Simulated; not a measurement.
The gradient vanishes at this geometry of GaH3 (point group D3h).

```xyz
4

Ga     0.0000     0.0000     0.0000
H      0.6592    -0.4300     1.3667
H     -0.3519     1.5146    -0.2638
H     -0.3074    -1.0845    -1.1030
```
Charge 0, spin multiplicity 1.

Task: Is this stationary point a minimum or a saddle point for PBE/def2-TZVP, restricted? Give the evidence from the Hessian.

Result: Minimum. Harmonic wavenumbers (cm⁻¹): 703, 733, 733, 1910, 1923, 1923.
